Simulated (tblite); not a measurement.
Species: C7H12N (doublet state).
Numbering: `[CH3:1][C@@:2]12[CH2:3][CH2:4][C@@H:5]1[CH2:6][N:7][CH2:8]2` (hydrogens: H9, H10, H11 on C1; H12, H13 on C3; H14, H15 on C4; H16 on C5; H17, H18 on C6; H19, H20 on C8)

Computed with GFN2-xTB (tblite), gas phase: L-BFGS steps from a force-field or distance-geometry start until the largest atomic force falls under 0.01 eV/Å.

Geometry at step 0:
```
atom  x, y, z in Å
C1     -0.3511    1.8296    0.4731
C2     -0.2089    0.5027   -0.2158
C3      1.0848    0.2648   -0.9501
C4      1.6312   -0.4768    0.2264
C5      0.2477   -0.5260    0.8330
C6     -0.6044   -1.7080    0.4491
N7     -1.8553   -1.0754    0.1086
C8     -1.4501   -0.0522   -0.8187
H9     -1.4315    1.8969    0.7721
H10     0.2843    1.8029    1.3888
H11    -0.0610    2.6418   -0.2124
H12     0.9272   -0.3823   -1.8331
H13     1.6956    1.1533   -1.1423
H14     2.0707   -1.4719    0.0173
H15     2.2974    0.1701    0.8342
H16     0.1725   -0.1730    1.8800
H17    -0.1842   -2.2650   -0.4040
H18    -0.7462   -2.3778    1.3143
H19    -2.2273    0.7475   -0.9091
H20    -1.2965   -0.4906   -1.8145
```

Problem. Give the atomic forces at this geometry.

Solution. 
| atom | Fx (eV/Å) | Fy (eV/Å) | Fz (eV/Å) |
| --- | --- | --- | --- |
| C1 | -0.674 | 0.518 | 0.182 |
| C2 | 0.725 | 0.531 | 0.837 |
| C3 | 0.860 | 0.467 | -1.388 |
| C4 | 1.295 | -0.970 | 0.925 |
| C5 | 0.208 | 0.130 | 0.311 |
| C6 | -1.108 | -0.452 | 1.366 |
| N7 | 0.478 | -0.502 | -0.980 |
| C8 | -1.886 | 0.333 | 0.219 |
| H9 | 1.077 | 0.439 | -0.063 |
| H10 | -0.490 | 0.571 | -0.781 |
| H11 | -0.273 | -0.079 | 0.552 |
| H12 | 0.365 | 0.588 | 0.190 |
| H13 | -0.344 | -0.112 | -0.634 |
| H14 | 0.131 | 0.600 | 0.287 |
| H15 | -0.100 | -0.678 | -0.363 |
| H16 | -0.199 | -0.722 | -0.394 |
| H17 | -0.089 | 0.129 | 0.209 |
| H18 | -0.128 | -0.083 | -0.457 |
| H19 | 0.182 | -0.754 | -0.041 |
| H20 | -0.030 | 0.046 | 0.023 |

The largest, 1.93 eV/Å, acts on C8; the rms over all components is 0.631 eV/Å. The forces sum to zero within rounding, as they must for an isolated molecule in no field.

Problem. Give the force on C8 in Eh/bohr and in nN.

Solution. 1.928 eV/Å ÷ 51.422 = 0.03749 Eh/bohr, and 1.928 eV/Å × 1.602 = 3.09 nN.

Problem. How far is this geometry from the end of the optimisation?

Solution. 0.890 eV above it, and 0.512 Å rms away after alignment. The bonds farthest from their final lengths, with half the difference of the two atoms' forces along the bond (positive lengthens):

| bond | now (Å) | final (Å) | force along bond (eV/Å) |
| --- | --- | --- | --- |
| C2–C8 | 1.487 | 1.541 | +1.25 |
| C3–C4 | 1.494 | 1.537 | +1.35 |
| C2–C3 | 1.506 | 1.543 | +0.61 |
| C1–H9 | 1.123 | 1.089 | -0.88 |
| C6–N7 | 1.443 | 1.412 | -0.42 |
| N7–C8 | 1.439 | 1.410 | -0.42 |

The angle farthest from its final value is C1–C2–C5, 107.8° against 117.8°.

Of the 6 listed bonds off by 0.010 Å or more, this force points towards the final length in 6.

The cost below is that of the whole relaxation. The run took 0.83 s wall on AMD EPYC 7B13, one thread, shared host.
